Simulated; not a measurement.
Values are calculated unless marked as measured or tabulated.
Lr LXVI, 38 electrons, occupied as [Kr] 4d2 (the NIST ground configuration).

Level of theory: Dirac Kohn-Sham, BLYP, spin-unpolarised, spherical densities, finite nucleus; open shells fill j = l - 1/2 first; Fermi nuclear charge, rms radius 5.95 fm (estimated from 0.836 A^(1/3) + 0.57 fm) (a radial shooting solver on a logarithmic mesh with Libxc functionals).

Energy parts (eV):
total: -928438.75
kinetic: 1251427.18
electron-nucleus: -2324811.83
Hartree: 156647.96
exchange-correlation: -11702.06

Orbitals (lengths in bohr, moments of r in powers of bohr; <r^-3> diverges for s and p1/2; r(90%) holds 90 % of the orbital's charge):
orbital  occ.  eigenvalue (eV)  <1/r>  <r^-3>  r(90%)
1s1/2       2        -157274.1  152.6       -  0.0215
2s1/2       2        -33937.15  39.76       -  0.0752
2p1/2       2        -33048.54  39.90       -  0.0642
2p3/2       4        -26206.84  26.04   53830  0.0799
3s1/2       2        -11669.65  14.43       -   0.180
3p1/2       2        -11264.47  14.37       -   0.172
3p3/2       4        -9591.941  10.68   14600   0.200
3d3/2       4        -8977.770  10.55    2627   0.177
3d5/2       6        -8660.235  9.914    1880   0.184
4s1/2       2        -5529.052  6.780       -   0.349
4p1/2       2        -5344.714  6.708       -   0.345
4p3/2       4        -4775.606  5.421    5223   0.384
4d3/2       2        -4502.186  5.297   950.6   0.372
4d5/2       0        -4392.231  5.067   666.5   0.382

The highest occupied level is 4d3/2 at -4502.2 eV. Summed over all electrons, <r^2> = 1.074 bohr^2, which gives a Langevin (diamagnetic) susceptibility term of -0.851 x 10^-6 cm^3/mol. For comparison, the ionisation energy in NIST's Atomic Spectra Database is 4540 eV (theoretical). In exact Kohn-Sham theory the highest level is minus the ionisation energy, but local and semilocal functionals leave it too shallow, through self-interaction and a potential that decays too fast; potentials with the right tail come closer. The density falls to 0.001 e/bohr^3 at r = 0.72 bohr.

Beside tabulated values, note that spin-unpolarised runs miss the spin-polarisation part of the exchange energy of open shells.

Cost: the run behind this needed 0.1 s on one thread (processor not recorded).
